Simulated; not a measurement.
The gradient vanishes at this geometry of [TaH6]−.

```xyz
7

Ta     0.0000     0.0000     0.0000
H      1.4574     0.0000     1.1127
H     -0.7287     1.2621     1.1127
H     -0.7287    -1.2621     1.1127
H      1.4574     0.0000    -1.1127
H     -0.7287     1.2621    -1.1127
H     -0.7287    -1.2621    -1.1127
```
Charge -1, spin multiplicity 1.

Task: Minimum or saddle, according to PBE/def2-TZVPD with def2 ECPs, restricted?

Result: First-order saddle, 531i cm⁻¹. Harmonic wavenumbers (cm⁻¹): 531i, 161, 161, 559, 559, 705 (the lowest ones). The lowest imaginary mode moves all six H atoms equally. Stepping along it and relaxing lowers the energy by 5.02 kcal/mol: the bonds are kept, in a shape that is six-coordinate with largest angles of 127° and 127° (that point against this one: H–Ta 1.79/1.84 against 1.83 Å; sorted bond angles differing by up to 18°), and the point group is then C3v (minimum). Spin–orbit coupling is left out, which matters for heavy atoms.
